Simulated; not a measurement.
Total energies of AlH2(NCS) (CH2AlNS) from the program at r2SCAN-D4/def2-TZVPD, gas phase (1 Eh = 27.2114 eV = 2625.5 kJ/mol). The reference geometry is relaxed at r2SCAN-D4/def2-TZVP.

```json
{"state": "charge 0 singlet", "geometry": "reference", "energy (Eh)": "-734.66525"}
{"state": "charge -1 doublet", "geometry": "reference", "energy (Eh)": "-734.69167"}
{"state": "free Al atom (doublet)", "geometry": "–", "energy (Eh)": "-242.33061"}
{"state": "free H atom (doublet)", "geometry": "–", "energy (Eh)": "-0.49993"}
{"state": "free N atom (quartet)", "geometry": "–", "energy (Eh)": "-54.58108"}
{"state": "free C atom (triplet)", "geometry": "–", "energy (Eh)": "-37.83299"}
{"state": "free S atom (triplet)", "geometry": "–", "energy (Eh)": "-398.08409"}
```

(1) Work out the vertical electron affinity, to the doublet.

(2) What is the binding energy per atom against free atoms?

(1) E(charge 0 singlet) − E(charge -1 doublet) = -734.66525 − (-734.69167) = 0.02642 Eh = 0.72 eV.

(2) Atoms: 1 × (-242.33061) + 2 × (-0.49993) + 1 × (-54.58108) + 1 × (-37.83299) + 1 × (-398.08409) = -733.82863 Eh. Binding: -733.82863 − (-734.66525) = 0.83662 Eh = 22.77 eV, or 3.79 eV for each of 6 atoms (no zero-point energy, no counterpoise term).

At r2SCAN-D4/def2-TZVPD the highest occupied level of the charge -1 doublet lies above zero (up to 1.33 eV). By energy differences its removal costs 0.72 eV (vertical, to the charge 0 singlet, at r2SCAN-D4/def2-TZVPD); a positive level beside a positive removal energy at the same level points to self-interaction error.

Run times: of two timed runs behind this (r2SCAN-D4/def2-TZVPD single point; inputs of 6 atoms), the shorter needed 3.1 s of wall time and the longer 6 s, on 4 threads of Arm Neoverse V1. Launch command: `dft run in.yaml --threads 4 --pin off --events-out ev --progress --plain --max-ram 3916MiB`. The hosts were shared, and the program was a development build.
